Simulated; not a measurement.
Species: the mendelevium ion Md3+. Configuration: [Rn] 5f12.

Method: Dirac Kohn-Sham, XLYP, spin-unpolarised, spherical densities, point nucleus; open shells fill j = l - 1/2 first; computed with a radial shooting solver on a logarithmic mesh with Libxc functionals.

Energy parts (Ry):
total: -71718.9847
kinetic: 93784.9469
electron-nucleus: -190504.9609
Hartree: 26150.9723
exchange-correlation: -1149.9430

Orbitals (lengths in bohr, moments of r in powers of bohr; r(90%) holds 90 % of the orbital's charge):
orbital  occ.  eigenvalue (Ry)  r(90%)      <r^2>  small-component weight
1s1/2       2        -10752.26  0.0221  0.0001976                1.60e-01
2s1/2       2        -2084.748  0.0775   0.002867                3.84e-02
2p1/2       2        -2014.701  0.0665   0.001932                3.86e-02
2p3/2       4        -1561.061  0.0819   0.003088                3.11e-02
3s1/2       2        -542.7897   0.188    0.01867                1.34e-02
3p1/2       2        -511.2432   0.181    0.01662                1.33e-02
3p3/2       4        -404.1602   0.209    0.02264                1.11e-02
3d3/2       4        -356.6998   0.186    0.01678                1.10e-02
3d5/2       6        -336.3398   0.194    0.01835                1.05e-02
4s1/2       2        -146.9787   0.393    0.08501                5.02e-03
4p1/2       2        -132.4442   0.393    0.08389                4.91e-03
4p3/2       4        -103.2428   0.448     0.1094                4.07e-03
4d3/2       4        -80.93217   0.449     0.1063                3.85e-03
4d5/2       6        -75.79240   0.464     0.1140                3.66e-03
4f5/2       6        -46.38971   0.456     0.1025                3.31e-03
4f7/2       8        -44.95341   0.463     0.1060                3.23e-03
5s1/2       2        -35.56687   0.783     0.3455                1.76e-03
5p1/2       2        -29.55943   0.813     0.3679                1.65e-03
5p3/2       4        -21.92009   0.929     0.4807                1.33e-03
5d3/2       4        -13.28690    1.03     0.5776                1.10e-03
5d5/2       6        -12.16220    1.08     0.6235                1.03e-03
5f5/2       6         -2.67622    1.62      1.265                5.77e-04
5f7/2       6         -2.50974    1.68      1.352                5.48e-04
6s1/2       2         -6.70281    1.73      1.654                4.32e-04
6p1/2       2         -4.88908    1.94      2.039                3.49e-04
6p3/2       4         -3.66559    2.32      2.896                2.43e-04

The highest occupied level is 5f7/2 at -34.147 eV. The density falls to 0.001 e/bohr^3 at r = 3.32 bohr.

Cost: the run behind this took 0.19 s of wall time on one thread (processor not recorded).
